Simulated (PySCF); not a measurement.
CH3NO2Si. Atoms are numbered in the order given.

```xyz
8

Si    -1.0110     0.7366     0.0626
O     -2.0908    -0.2808    -0.6666
N      0.5602     0.0316     0.1337
C      1.6345    -0.4839     0.2511
O      2.6849    -0.9827     0.3564
H     -0.8636     2.0175    -0.6828
H     -1.5077     0.9451     1.4423
H     -1.9558    -0.4851    -1.5965
```
Charge 0, spin multiplicity 1.

Coordinates come from a PBE0-D3(BJ)/def2-SVP optimisation. The values are those of a single conformer.

Calculation: CAM-B3LYP/def2-TZVP in PySCF.

ESP charges are fitted to the potential on shells at 1.4 to 2.0 van der Waals radii. Atomic charges (e):

```json
[
 {"atom": "Si1", "meta-Löwdin": "1.02", "Löwdin": "0.12", "IAO": "1.18", "ESP fit": "0.65", "Mulliken": "0.48"},
 {"atom": "O2", "meta-Löwdin": "-0.75", "Löwdin": "-0.12", "IAO": "-0.80", "ESP fit": "-0.65", "Mulliken": "-0.52"},
 {"atom": "N3", "meta-Löwdin": "-0.53", "Löwdin": "0.06", "IAO": "___", "ESP fit": "-0.49", "Mulliken": "-0.24"},
 {"atom": "C4", "meta-Löwdin": "0.52", "Löwdin": "-0.34", "IAO": "0.56", "ESP fit": "0.62", "Mulliken": "0.26"},
 {"atom": "O5", "meta-Löwdin": "-0.37", "Löwdin": "0.18", "IAO": "___", "ESP fit": "-0.39", "Mulliken": "-0.21"},
 {"atom": "H6", "meta-Löwdin": "-0.13", "Löwdin": "-0.04", "IAO": "-0.17", "ESP fit": "-0.12", "Mulliken": "-0.05"},
 {"atom": "H7", "meta-Löwdin": "-0.11", "Löwdin": "-0.03", "IAO": "-0.15", "ESP fit": "-0.06", "Mulliken": "-0.04"},
 {"atom": "H8", "meta-Löwdin": "0.35", "Löwdin": "0.18", "IAO": "___", "ESP fit": "0.43", "Mulliken": "0.32"}
]
```

Q: Complete the blanks. (Estimate from the structure and the level; the computed values follow.)

A: 
- N3, IAO: -0.61
- O5, IAO: -0.38
- H8, IAO: 0.37

Computed Mayer and Wiberg (Löwdin basis) orders of the bonds:
| bond | Mayer | Wiberg |
|---|---|---|
| Si1–O2 | 1.21 | 1.71 |
| Si1–N3 | 1.02 | 1.30 |
| N3–C4 | 2.08 | 2.50 |
| C4–O5 | 2.12 | 2.84 |
| Si1–H6 | 0.95 | 0.93 |
| Si1–H7 | 0.96 | 0.93 |
| O2–H8 | 0.88 | 1.02 |
